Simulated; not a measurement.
Reactions of `N[SiH2]C(F)S`.

Program: an electronic-structure code. Geometries: PBE0-D4/def2-TZVP. ΔE: electronic, gas phase. CBS: MP2 limit from def2 TZ/QZ plus the TZ coupled-cluster correction, frozen cores. This one scheme is used for every species. DFT in def2-TZVPP. Each species was taken in one conformer, which may not be the lowest.

| reaction | CCSD(T)/CBS(def2) (kJ/mol) |
| --- | --- |
| `N[SiH2]C(F)S` + CH₄ → `C[SiH2]C(F)S` + NH₃ | 57 |
| `N[SiH2]C(F)S` + CH₃OH → `CO[SiH2]N` + `FCS` | ? |
| `N[SiH2]C(F)S` + `N[Si](O)(O)O` → `N[SiH2]O[Si](N)(O)O` + `FCS` | -135 |
| `N[SiH2]C(F)S` + H₂ → `FC([SiH3])S` + NH₃ | 35 |

Q: Fill in the missing values. (Best estimate.)

A: Computed: `N[SiH2]C(F)S` + CH₃OH → `CO[SiH2]N` + `FCS`: -115.4 kJ/mol.

Largest T1 diagnostic: 0.012, for `FC([SiH3])S`.

Wall times of runs on species here: PBE0-D4/def2-TZVP vibrational analysis (9 runs), 0.15 s to 3.7 min each. They ran on 2 to 4 threads of various AMD EPYC, Arm Neoverse and Intel Xeon processors (where recorded). Some shared hosts; development build.
